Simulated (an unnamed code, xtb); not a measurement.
One start, two levels: C2H6F2Si (intended: SMILES C[SiH2]C(F)F), torsions set: C1-Si2-C3-F4 = 60 deg, H6-C1-Si2-C3 = -60 deg.

```xyz
11

C      0.2065    -0.9095     1.2781
Si     0.1325    -0.4937    -0.5405
C     -0.3691     1.2917    -0.7588
F      0.5560     2.1104    -0.1402
F     -0.4246     1.5945    -2.1056
H      0.9504    -0.2553     1.7773
H      0.5051    -1.9707     1.4021
H     -0.7919    -0.7504     1.7349
H     -0.8531    -1.3625    -1.2003
H      1.4559    -0.7070    -1.1443
H     -1.3676     1.4521    -0.3029
```
Charge 0, spin multiplicity 1.

With GFN2-xTB as run in xtb 6.7.1 the first stationary point (minimum) lies 0.204 eV below the start; the intended bonds are there; point group C1.

What does PBE-D3(BJ)/def2-TZVP, restricted in the unnamed code give from the same start?

The same connectivity: the first stationary point (minimum) lies 0.110 eV below the start; the intended bonds are there; point group C1.
Bond lengths (Å): C1–Si2 1.876, C1–H6 1.099, C1–H7 1.099, C1–H8 1.099, Si2–C3 1.931, Si2–H9 1.496, Si2–H10 1.493, C3–F4 1.391, C3–F5 1.386, C3–H11 1.106; angles (°): Si2–C1–H6 110.3, Si2–C1–H7 110.7, Si2–C1–H8 111.1, H6–C1–H7 108.3, H6–C1–H8 108.3, H7–C1–H8 107.9, C1–Si2–C3 109.2, C1–Si2–H9 111.7, C1–Si2–H10 112.2, C3–Si2–H9 106.9, C3–Si2–H10 106.8, H9–Si2–H10 109.8, Si2–C3–F4 109.7, Si2–C3–F5 110.6 (the first ones only). PBE-D3(BJ): Another start of this set ends 0.018 eV lower at this level (same bonds; that end against this one: another conformation, C–Si–C–F torsions 59° against 58/176°; Cs). Bonds are judged by distance (1.2 times the sum of covalent radii, 1.32 for bridging hydrogen, 1.5 where pieces are held stiffly; atoms across a flat four-ring of two O, N, S or halogen bridges, and doubly bridged s-block atoms, are not joined).
